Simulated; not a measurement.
`[GeH3][NH][GeH3]` + `CN[SiH2]F` → `C[N]([GeH3])[SiH2]F` + `[NH2][GeH3]` at 700 K and 1 bar (ligand exchange at a Ge–N bond).

Gas-phase electronic energies from the program, PBE0-D4/def2-TZVP geometries. CCSD(T)/CBS adds triple-zeta CCSD(T) − MP2 to the extrapolated MP2 energy (def2 sets, frozen cores). For Ge outer-core shells are correlated without core-valence functions, which leaves a few kJ/mol of doubt a bond. Scalar relativity is left out up to krypton. Each species was taken in one conformer, which may not be the lowest.

| species | CCSD(T)/CBS energy (Eh) | H − E (kJ/mol) | S (J/(mol·K)) |
| --- | --- | --- | --- |
| `[GeH3][NH][GeH3]` | -4211.13400 | 239.6 | 466.3 |
| `CN[SiH2]F` | -485.32263 | 264.5 | 419.0 |
| `C[N]([GeH3])[SiH2]F` | -2562.63827 | 326.1 | 525.5 |
| `[NH2][GeH3]` | -2133.81884 | 177.8 | 349.1 |

H − E and S are ideal-gas, rigid-rotor, harmonic terms from PBE0-D4/def2-TZVP, for one conformer and one mirror image of each species. 1 Eh = 2625.50 kJ/mol, R = 8.31446 J/(mol·K).

By hand: ΔE, ΔH, ΔS and ΔG.

ΔE = (-2562.63827) + (-2133.81884) − (-4211.13400) − (-485.32263) = -0.00048 Eh = -1.3 kJ/mol. Δ(H − E) = 326.1 + 177.8 − 239.6 − 264.5 = -0.2, so ΔH = -1.5 kJ/mol. ΔS = 525.5 + 349.1 − 466.3 − 419.0 = -10.7 J/(mol·K). ΔG = -1.5 − 700 × (-10.7)/1000 = 6.0 kJ/mol.

By hand: the equilibrium constant, and the temperature at which ΔG would vanish if ΔH and ΔS stayed fixed.

log₁₀ K = −ΔG/(RT ln 10) = -0.4. ΔG = 0 at ΔH/ΔS = 140 K, though so small a ΔH makes that figure unsure.

TΔS isn't small against ΔH here. A doubt of 5 kJ/mol in ΔE shifts log₁₀ K by 0.4 here. Other conformers and mirror images would add mixing entropy, several J/(mol·K) or more a flexible species. Modes under 60 cm⁻¹, often nearly free rotors, make the harmonic entropy too high. These are equilibria of isolated gas molecules and say nothing of rates. Largest T1 diagnostic: 0.012 (customary marks: 0.02 for closed shells, 0.045 for open ones).

Wall-clock times of runs on species here (7 to 13 atoms): PBE0-D4/def2-TZVP relaxation (4 runs), 9 to 42 s each on 2 to 4 threads, plus one NVIDIA H100 GPU for one of the runs; PBE0-D4/def2-TZVP vibrational analysis (4 runs), 38 s to 3.2 min each on 2 to 4 threads, plus one NVIDIA H100 GPU for one of the runs. The processor was AMD EPYC 7R13 (where recorded). Some hosts and some GPUs were shared, and the program was a development build.
